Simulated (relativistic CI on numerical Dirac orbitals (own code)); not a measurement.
# Electric-dipole lines of Ds103+

Calculated at this level of theory: Dirac-Coulomb-Breit CI, separate exchange-only KLI orbitals for each configuration, a model potential for QED, unscaled Slater integrals (own radial code, finite nucleus).

Configurations in the expansion (outside the closed core 1s2): 2s²2p³, 2s2p⁴, 2p⁵, 2s²2p²3s, 2s²2p²3p, 2s²2p²3d, 2p⁴3s, 2p⁴3p, 2s2p³3s, 2p⁴3d, 2s²2p²4s, 2s2p³3p, 2s²2p²4p, 2s²2p3s², 2s²2p²4d, 2s2p³3d, 2s²2p²4f, 2s²2p3s3p, 2s²2p3s3d, 2s²2p²5s, 2s²2p3p², 2s²2p²5p, 2s²2p²5d, 2s²2p²5f, 2s²2p²5g, 2s²2p3p3d, 2s²2p3d², 2s2p²3s², 2s2p³4s, 2s2p³4p, 2s2p²3s3p, 2s2p³4d, 2s2p³4f, 2s2p²3s3d, 2s2p²3p², 2s2p²3p3d. Levels of other configurations are missing.

| λ vac (Å) | Lower | Upper | A (s⁻¹) | E lower (eV) | E upper (eV) |
| --- | --- | --- | --- | --- | --- |
| 0.3884 | 2s²2p³ ²P°3/2 [1] | 2s²2p²3d ²D3/2 [56] | 9.35e+15 | 0.0 | 31923.6 |
| 0.3884 | 2s²2p³ ²P°3/2 [1] | 2s²2p²3d ²D5/2 [55] | 1.13e+16 | 0.0 | 31917.9 |
| 0.5519 | 2s²2p³ ⁴S°3/2 [2] | 2s²2p²3d ⁴P5/2 [75] | 9.50e+15 | 10060.5 | 32524.4 |
| 0.5522 | 2s²2p³ ²D°5/2 [3] | 2s²2p²3d ²F7/2 [76] | 1.23e+16 | 10073.1 | 32526.4 |
| 0.5528 | 2s²2p³ ²D°5/2 [3] | 2s²2p²3d ²F5/2 [72] | 3.82e+15 | 10073.1 | 32502.0 |
| 0.5539 | 2s2p⁴ ⁴P5/2 [5] | 2s2p³3d ⁴D°7/2 [88] | 9.61e+15 | 10695.6 | 33080.4 |
| 0.5540 | 2s2p⁴ ⁴P5/2 [5] | 2s2p³3d ²D°5/2 [87] | 5.80e+15 | 10695.6 | 33077.0 |
| 0.5542 | 2s²2p³ ²P°3/2 [1] | 2s²2p²3d ²D5/2 [18] | 7.67e+15 | 0.0 | 22372.3 |
| 0.5543 | 2s²2p³ ²P°1/2 [4] | 2s²2p²3d ²D3/2 [77] | 7.46e+15 | 10184.5 | 32550.5 |
| 0.5548 | 2s2p⁴ ²P3/2 [7] | 2s2p³3d ²D°5/2 [95] | 1.08e+16 | 10896.8 | 33244.8 |
| 1.1324 | 2s²2p³ ²D°5/2 [3] | 2s2p⁴ ²D3/2 [13] | 1.22e+15 | 10073.1 | 21022.0 |
| 1.1378 | 2s²2p³ ²P°3/2 [1] | 2s2p⁴ ²P3/2 [7] | 1.52e+15 | 0.0 | 10896.8 |
| 1.1446 | 2s2p⁴ ²P3/2 [7] | 2p⁵ ²P°3/2 [16] | 1.49e+15 | 10896.8 | 21728.5 |
| 1.1478 | 2s²2p³ ²D°5/2 [3] | 2s2p⁴ ²D5/2 [12] | 6.98e+14 | 10073.1 | 20874.8 |
| 1.5499 | 2s²2p²3p ²P°3/2 [15] | 2s²2p²4d ²D5/2 [39] | 8.00e+14 | 21627.5 | 29627.2 |
| 1.5725 | 2s²2p²3d ²D3/2 [17] | 2s²2p²4f ²F°5/2 [40] | 1.61e+15 | 21763.1 | 29647.6 |
| 1.6773 | 2s²2p²3d ²D5/2 [18] | 2s²2p²4f ²F°7/2 [41] | 1.60e+15 | 22372.3 | 29764.0 |
| 3.5810 | 2s²2p²4d ²D5/2 [39] | 2s²2p²5f ²F°7/2 [89] | 2.68e+14 | 29627.2 | 33089.4 |
| 3.5996 | 2s²2p²4f ²F°5/2 [40] | 2s²2p²5g ²G7/2 [90] | 4.95e+14 | 29647.6 | 33092.0 |
| 3.6869 | 2s²2p²4f ²F°7/2 [41] | 2s²2p²5g ²G9/2 [92] | 4.96e+14 | 29764.0 | 33126.9 |

Terms are leading LS components. Brackets give the number of a level in order of energy, since labels repeat. The list gives strong lines, with weight on those to low levels, without lines whose two gauges differ by over a factor of 2.5, among the lowest 117 of 1461 levels, so that lines to higher ones, which can be the strongest, are missing. Levels whose partners in the same complex of configurations lie outside the list can be far off, and so can their lines. Rates are taken at the computed energies, electric ones in the length gauge.

At this charge energies of transitions that change n are usually good to better than 1 %, and those within a shell (Δn = 0) to a few per cent.

LS names give the leading component of a level, which can be under half, so a name can repeat, a term be missing and a line seem to break the LS rules.

Time and hardware: the run behind this took 2.1 s on one thread (processor not recorded).
